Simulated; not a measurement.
**Abstraction of Cl: BClF2 + SnH2Cl → BF2 + SnH2Cl2**

Species: BClF2 (chlorodifluoroborane) `FB(F)Cl`, singlet; SnH2Cl `[Cl][SnH2]`, doublet; BF2 `F[B]F`, doublet; SnH2Cl2 `[Cl][SnH2][Cl]`, singlet. A radical takes Cl: the energy is the difference in strength between the B–Cl bond broken and the Sn–Cl bond made.

Shapes, held fixed at every level: PBE0-D4/def2-TZVP. Programs: an electronic-structure code. The zero-point and thermal change to 298 K, harmonic and unscaled (PBE0-D4/def2-TZVP), is -0.6 kJ/mol.

```
               level                    kind  ΔH(298 K) (kJ/mol)  less CCSD(T)/def2-TZVPP core time (sum over the molecules)
   PBE-D4/def2-TZVPP                     GGA              +131.6                     +1.3                               11 s
r2SCAN-D4/def2-TZVPP                meta-GGA              +126.9                     -3.4                               20 s
 BHLYP-D4/def2-TZVPP           global hybrid              +127.2                     -3.1                               12 s
  wB97X-V/def2-TZVPP  range-separated hybrid              +126.9                     -3.4                               31 s
   B2PLYP/def2-TZVPP           double hybrid              +130.1                     -0.2                               19 s
    CCSD(T)/def2-SVP   coupled cluster or CI              +149.4                    +19.1                              8.5 s
       CCSD/def2-SVP   coupled cluster or CI              +148.2                    +17.9                                  –
  CCSD(T)/def2-TZVPP   coupled cluster or CI              +130.3                      0.0                               58 s
```

The highest level, CCSD(T)/def2-TZVPP, gives ΔH(298 K) = +130.3 kJ/mol; the levels span +126.9 to +149.4. The column of differences is taken from that level and isn't an error. No measured value is set beside it here. Open shells run unrestricted. For atoms past krypton def2 sets carry core potentials with scalar relativity. Outer-core shells of Sn are correlated, in sets that cover them unevenly. Core time is wall time times threads, on shared x86 and Arm servers, and rough.

Timing: 32 timed runs behind this (inputs of 3 to 5 atoms) took 0.55 to 22 s of wall time each (median 2.3 s), on 2 threads (processor not recorded). Among them: CCSD(T)/def2-SVP single point (4 runs), 0.55 to 1.4 s each; BHLYP-D4/def2-TZVPP single point (4 runs), 1.1 to 2.2 s each; PBE-D4/def2-TZVPP single point (4 runs), 0.85 to 1.6 s each; wB97X-V/def2-TZVPP single point (4 runs), 2.5 to 6 s each; CCSD(T)/def2-TZVPP single point (4 runs), 5.5 to 11 s each; PBE0-D4/def2-TZVP vibrational analysis (4 runs), 7 to 22 s each. The times give a sense of scale, and aren't a controlled comparison. The program was a development build.
